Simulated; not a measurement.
Reactions of H₈N₂Si₂, SMILES `N[SiH](N)[SiH3]`.

Program: an electronic-structure code. Geometries: PBE0-D4/def2-TZVP. ΔE: electronic, gas phase. CBS: MP2 limit from def2 TZ/QZ plus the TZ coupled-cluster correction, frozen cores. This one scheme is used for every species. Functionals use def2-TZVPP. No spin–orbit coupling; open shells (•) take unrestricted orbitals. def2 core potentials past Kr. For In outer-core shells are correlated without core-valence functions, which leaves a few kJ/mol of doubt a bond. Each species was taken in one conformer, which may not be the lowest.

| reaction | ωB97X-V (kJ/mol) | MP2/CBS(def2) (kJ/mol) |
| --- | --- | --- |
| `N[SiH](N)[SiH3]` + CH₃OH → `CO[SiH](N)[SiH3]` + NH₃ | -50 | -50 |
| `N[SiH](N)[SiH3]` + `[OH][In]([OH])[OH]` → `[OH][In]([OH])[O][SiH3]` + `N[SiH2]N` | -105 | -117 |
| `N[SiH](N)[SiH3]` → `N[SiH2]N` + `[SiH2]` | 240 | 241 |
| `N[SiH](N)[SiH3]` → `[SiH3]`• + `N[SiH]N`• | 336 | 333 |
| `N[SiH](N)[SiH3]` + H₂S → `N[SiH]([SiH3])S` + NH₃ | -8 | -13 |
| `N[SiH](N)[SiH3]` + `BO` → `BO[SiH](N)[SiH3]` + NH₃ | -44 | -44 |
| `N[SiH](N)[SiH3]` + CH₃NH₂ → `CN[SiH](N)N` + SiH₄ | -79 | -88 |
| `N[SiH](N)[SiH3]` + `CCl` → `N[SiH]([SiH3])CCl` + NH₃ | 60 | 59 |
| `N[SiH](N)[SiH3]` + `C=N` → `C=N[SiH](N)[SiH3]` + NH₃ | 11 | 7 |
| `N[SiH](N)[SiH3]` + H–F → `N[SiH](N)F` + SiH₄ | -179 | -179 |

**Question.** Give the CCSD(T)/CBS values in the same order. (Best estimate.)

**Answer.** Computed: -50, -109, 228, 333, -10, -45, -81, 59, 11, -175 kJ/mol.

Largest T1 diagnostic: 0.017, for `[OH][In]([OH])[OH]`.

Wall-clock times of runs on species here (2 to 14 atoms): PBE0-D4/def2-TZVPP single point (23 runs), 0.15 to 5.5 s each on 2 to 4 threads, plus one NVIDIA H100 GPU for one of the runs; PBE0-D4/def2-TZVP vibrational analysis (18 runs), 0.9 s to 4.6 min each on 2 to 4 threads. They ran on various AMD EPYC, Arm Neoverse and Intel Xeon processors (where recorded). Some hosts and some GPUs were shared, so the times are rough. The program was a development build.
